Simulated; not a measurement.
Reaction (hydrogenolysis of the Si–O bond): `CO[SiH](Cl)I` + H₂ → `Cl[SiH2]I` + CH₃OH

Calculated with an electronic-structure code (gas phase, PBE0-D4/def2-TZVP geometries, no zero-point term in ΔE). CCSD(T)/CBS is the MP2 limit (def2-TZVPP, def2-QZVPP) plus CCSD(T) − MP2 in def2-TZVPP, frozen cores. This one scheme is used for every species. DFT in def2-TZVPP. def2 core potentials past Kr. For I outer-core shells are correlated without core-valence functions, which leaves a few kJ/mol of doubt a bond. One conformer a species, not always the lowest.

```json
{"level": "PBE-D4", "ΔE (eV)": "0.84"}
{"level": "r2SCANh-D4", "ΔE (eV)": "0.93"}
{"level": "ωB97X-V", "ΔE (eV)": "0.88"}
{"level": "CCSD/def2-TZVPP", "ΔE (eV)": "0.85"}
```

Task: What does CCSD(T)/CBS give? (An estimate is asked.)

Result: the program gave: +0.91 eV. The listed levels differ from it by -0.07, 0.02, -0.03, -0.06 eV.

Task: What do rigid-rotor, harmonic-oscillator terms from PBE0-D4/def2-TZVP frequencies (298.15 K, 1 bar) make of the CCSD(T)/CBS value? (Best estimate.)

Result: Computed: ΔZPE = +0.18 eV, ΔH = +1.04 eV, ΔS = 37 J/(mol·K), ΔG = +0.92 eV.

Largest T1 diagnostic among the species: 0.010.

Leaving LDA and LC-ωPBE aside and taking each functional with its dispersion term where it has one, the values, not all of them listed here, spread over 0.12 eV, from HSE06-D4 to BLYP-D4. LDA lies +0.13 eV from PBE without D4. In def2-TZVPP, CCSD(T) changes the Hartree–Fock value by +0.15 eV (the triples alone add +0.04 eV) and MP2 changes it by +0.24 eV.

CCSD(T)/CBS has its own doubt, a few kJ/mol and more with outer-core shells, so smaller differences from it don't rank the levels.

Wall-clock times of runs on species here (2 to 9 atoms): BLYP-D4/def2-TZVPP single point (4 runs), 0.1 to 3.9 s each on 2 to 4 threads; r2SCANh-D4/def2-TZVPP single point (4 runs), 0.2 to 11 s each on 2 to 4 threads; PBE0-D4/def2-TZVP relaxation (4 runs), 0.15 to 96 s each on 2 to 4 threads; CCSD(T)/def2-QZVPP single point (2 runs), 0.15 to 87 s each on 2 threads. The processor wasn't recorded. The program was a development build.
